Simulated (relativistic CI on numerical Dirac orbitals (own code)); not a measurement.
**Slater and spin-orbit integrals, Ra LXII**

Method of calculation: Dirac-Coulomb-Breit CI, KLI orbitals optimised for each configuration, model QED, unscaled Slater integrals (own radial code, finite nucleus).

Slater integrals F^k, G^k are unscaled and averaged over j, outside the closed core [Ne]; ζ comes from projecting the Hamiltonian with its Breit term on Σ l·s of the shell.

- 3s2 3p6 3d9: ζ(3d) = 494330 cm⁻¹; <r>(3d) = 0.1404, <r^2>(3d) = 0.02287 (bohr units).
- 3s2 3p5 3d10: ζ(3p) = 3.9782e+06 cm⁻¹; <r>(3p) = 0.1546, <r^2>(3p) = 0.02783 (bohr units).
- 3s2 3p6 3d8 4s: F^2(3d,3d) = 729730, F^4(3d,3d) = 471000, ζ(3d) = 500120, G^2(3d,4s) = 80105 cm⁻¹; <r>(3d) = 0.1397, <r^2>(3d) = 0.02264, <r>(4s) = 0.2987, <r^2>(4s) = 0.1007 (bohr units).

(1) Give the Racah parameters of the d shell in 3s2 3p6 3d8 4s.

Averages of the first 10 configurations, taken without configuration mixing, which lowers the lowest level and can move excited configurations by several eV; other configurations of the list can lie among them:

```tsv
Configuration	Parity	States	Average energy above the lowest level (eV)
3s2 3p6 3d9	even	10	61.8
3s2 3p5 3d10	odd	6	887.7
3s 3p6 3d10	even	2	1700.2
3s2 3p6 3d8 4s	even	90	2616.1
3s2 3p6 3d8 4p	odd	270	2924.0
3s2 3p4 3d10 4s	even	30	4255.8
3s2 3p6 3d8 4d	even	450	3235.2
3s2 3p4 3d10 4p	odd	90	4564.4
3s2 3p5 3d9 4s	odd	120	3430.8
3s2 3p6 3d8 4f	odd	630	3462.1
```

Answers

(1) B = F²/49 − 5F⁴/441 = 9552 cm⁻¹ and C = 35F⁴/441 = 37381 cm⁻¹.

Time and hardware: the run behind this took 0.61 s on one thread (processor not recorded).
